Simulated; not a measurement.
A set of 12 reactions (group exchange), with CCSD(T)/CBS values in kJ/mol:

```json
{"reaction": "`N[SiH](O)S[SiH3]` + `O[SiH](Cl)Cl` → `O[Si]([SiH3])(Cl)Cl` + `N[SiH](O)S`", "ΔE": "65.6"}
{"reaction": "2 `CS[SiH](O)F` → `O[Si@H](F)[Si@H](O)F` + `CSSC`", "ΔE": "177.0"}
{"reaction": "`[GaH2][SnH3]` + `[SiH3][GeH3]` → `[SiH3][GeH2][GaH2]` + `[SnH4]`", "ΔE": "11.8"}
{"reaction": "`[CH3][SnH]([OH])[F]` + BH₃ → `[BH2][SnH]([OH])[F]` + CH₄", "ΔE": "-6.7"}
{"reaction": "`O[SiH](Cl)[GeH3]` + `[CH3][GaH2]` → `O[SiH]([GeH3])[CH2][GaH2]` + HCl", "ΔE": "63.0"}
{"reaction": "`C[Si](C)(O)Cl` + CH₄ → `C[Si](C)(C)Cl` + H₂O", "ΔE": "106.1"}
{"reaction": "`C=C(S)[SiH2]Cl` + `FCSS` → `SS[SiH2]Cl` + `C=C(S)CF`", "ΔE": "-65.1"}
{"reaction": "`[NH2][AlH][OH]` + `C[SiH3]` → `C[SiH2][AlH][OH]` + NH₃", "ΔE": "94.7"}
{"reaction": "`[CH3][AlH][SiH2]S` + `FCCCCl` → `[CH3][AlH][CH2]CCl` + `FC[SiH2]S`", "ΔE": "5.6"}
{"reaction": "`C[CH](Cl)[ZnH]` + BH₃ → `B[CH](C)[ZnH]` + HCl", "ΔE": "-116.9"}
{"reaction": "`C[CH2][SbH][SiH3]` + `C=NBC` → `C=NB(C)[SiH3]` + `C[CH2][SbH2]`", "ΔE": "42.8"}
{"reaction": "`[NH2][Al]([NH2])[NH2]` + `C=CI` → `[NH2][AlH][NH2]` + `C=C(N)I`", "ΔE": "125.8"}
```

Program: an electronic-structure code. Geometries: PBE0-D4/def2-TZVP. ΔE: electronic, gas phase. CCSD(T)/CBS is the MP2 limit (def2-TZVPP, def2-QZVPP) plus CCSD(T) − MP2 in def2-TZVPP, frozen cores. This one scheme is used for every species. Functionals use def2-TZVPP. B3LYP here is the variant with VWN-RPA as its local correlation; programs differ in this. def2 core potentials past Kr. For Ga, Ge, I, Sb, Sn outer-core shells are correlated without core-valence functions, which leaves a few kJ/mol of doubt a bond. Scalar relativity is left out up to krypton. One conformer a species, not always the lowest. Close contacts that the SMILES don't draw, and that count in the energies: Ga···O 2.24 Å in `O[SiH]([GeH3])[CH2][GaH2]`.

Problem. Give the mean, mean absolute and largest difference (level minus CCSD(T)/CBS, kJ/mol) for: PBE-D4, r2SCAN-D4, PBE0-D4, B3LYP-D4, B2PLYP, PBE0, HF/def2-TZVPP, CCSD/def2-TZVPP, CCSD(T)/def2-TZVPP, HF/def2-QZVPP, MP2/def2-QZVPP, SCS-MP2/def2-QZVPP, MP2/CBS(def2), CCSD/CBS(def2). (Estimate.)

Solution. Computed: 
| level | mean | mean absolute | largest |
| --- | --- | --- | --- |
| PBE-D4 | -8.5 | 10.6 | -24.1 |
| r2SCAN-D4 | -2.5 | 4.8 | -12.5 |
| PBE0-D4 | -5.5 | 7.1 | -17.4 |
| B3LYP-D4 | -1.8 | 5.8 | -12.3 |
| B2PLYP | 1.0 | 4.6 | 11.6 |
| PBE0 | -4.4 | 7.2 | -16.4 |
| HF/def2-TZVPP | 9.6 | 10.6 | 28.1 |
| CCSD/def2-TZVPP | 0.0 | 2.4 | -4.8 |
| CCSD(T)/def2-TZVPP | -1.5 | 2.8 | -6.0 |
| HF/def2-QZVPP | 10.1 | 10.9 | 29.9 |
| MP2/def2-QZVPP | 2.2 | 4.3 | 9.2 |
| SCS-MP2/def2-QZVPP | 3.4 | 4.2 | 10.5 |
| MP2/CBS(def2) | 2.6 | 4.4 | 9.4 |
| CCSD/CBS(def2) | 1.4 | 1.8 | 3.9 |

The largest T1 diagnostic in the set is 0.015, for `C=NB(C)[SiH3]` (customary mark 0.02).

CCSD(T)/CBS is a level of theory with its own doubt, and the functionals carry their triple-zeta basis error, so these figures describe this set and don't rank the functionals.

Wall-clock times of runs on species here (2 to 14 atoms): PBE-D4/def2-TZVPP single point (44 runs), 0.25 to 8 s each on 2 to 4 threads, plus one NVIDIA H100 GPU for one of the runs; r2SCAN-D4/def2-TZVPP single point (44 runs), 0.45 to 15 s each on 2 to 4 threads, plus one NVIDIA H100 GPU for one of the runs; B3LYP-D4/def2-TZVPP single point (44 runs), 0.25 to 15 s each on 2 to 4 threads, plus one NVIDIA H100 GPU for one of the runs; MP2/def2-QZVPP single point (32 runs), 4.6 to 77 s each on 2 to 4 threads, plus one NVIDIA H100 GPU for 2 of the runs; PBE0-D4/def2-TZVP relaxation (44 runs), 0.65 s to 2.6 min each on 2 to 4 threads, plus one NVIDIA H100 GPU for 2 of the runs; PBE0-D4/def2-TZVP vibrational analysis (33 runs), 0.8 s to 9.3 min each on 2 to 4 threads, plus one NVIDIA H100 GPU for 2 of the runs. They ran on various AMD EPYC, Arm Neoverse and Intel Xeon processors (where recorded). Some hosts and some GPUs were shared with other jobs. The program was a development build.
